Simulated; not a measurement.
Geometry (Å), basis def2-SVP:
```xyz
2

Sb     0.00000     0.00000    -0.59102
Cl     0.00000     0.00000     1.77307
```

Output of a run of the program:

```
Functional definition: HF
integrals: 0.02 GiB planned
492 factors; integrals over basis functions are off by at most 4.7e-4 eV
mean field: 0.13 GiB planned
mean field evaluation 1: about -19010.5486 eV, gradient 7.8e0 eV
mean field evaluation 2: about -19010.6096 eV, gradient 7.8e0 eV
mean field evaluation 4: about -19011.2001 eV, gradient 1.3e0 eV
mean field evaluation 8: about -19011.2345 eV, gradient 6.1e-2 eV
mean field evaluation 16: about -19010.5487 eV, gradient 7.8e0 eV
mean field evaluation 32: about -19007.9324 eV, gradient 6.1e-2 eV
mean field evaluation 64: about -19007.9327 eV, gradient 2.0e-2 eV
mean field -19011.23474774 eV, -698.6499907018 hartree, gradient 2.6e-6 eV, S^2 2.016600; 1 other end points of the search recorded, 0 dependent functions left out
determinant -19011.23474774 eV, -698.6499907018 hartree, with singles and doubles -19016.96719115 eV, -698.8606541113 hartree
determinant -19007.93267266 eV, -698.5286416808 hartree, with singles and doubles -19013.84924501 eV, -698.7460717043 hartree
14 core orbitals not correlated
reference -19011.23474774 eV, -698.6499907018 hartree; 7, 5 occupied and 23, 25 virtual orbitals, 492 factors
second order -5.08375235 eV of doubles, -0.00000000 eV of singles
coupled cluster: 0.08 GiB planned
cycle   1  -5.73232022 eV  change    1.2e-4 eV  update   4.9e-4
cycle   2  -5.73236973 eV  change   -5.0e-5 eV  update   3.1e-4
cycle   3  -5.73228693 eV  change    8.3e-5 eV  update   9.4e-5
cycle   4  -5.73233229 eV  change   -4.5e-5 eV  update   3.7e-5
cycle   5  -5.73235790 eV  change   -2.6e-5 eV  update   9.5e-6
cycle   6  -5.73236793 eV  change   -1.0e-5 eV  update   3.2e-6
perturbative correction -0.13337697 eV, -0.0049015133 hartree
Total energy: -19017.10049265 eV, -698.8655528511 hartree
```

Q: Write an input that produces this run.

A: One answer among several that fit: 
Input:
```yaml
crystal:
  periodic: [false, false, false]
  atoms:
    - {symbol: Sb, position_ang: [-0.00000000, -0.00000000, -0.59102357]}
    - {symbol: Cl, position_ang: [0.00000000, 0.00000000, 1.77307070]}
basis:
  gaussian:
    orbitals: def2-SVP
magnetization: {spin_polarized: true, initial_magnetization: 2}
correlation: {method: ccsd_t, electrons: outside_noble_gas}
```
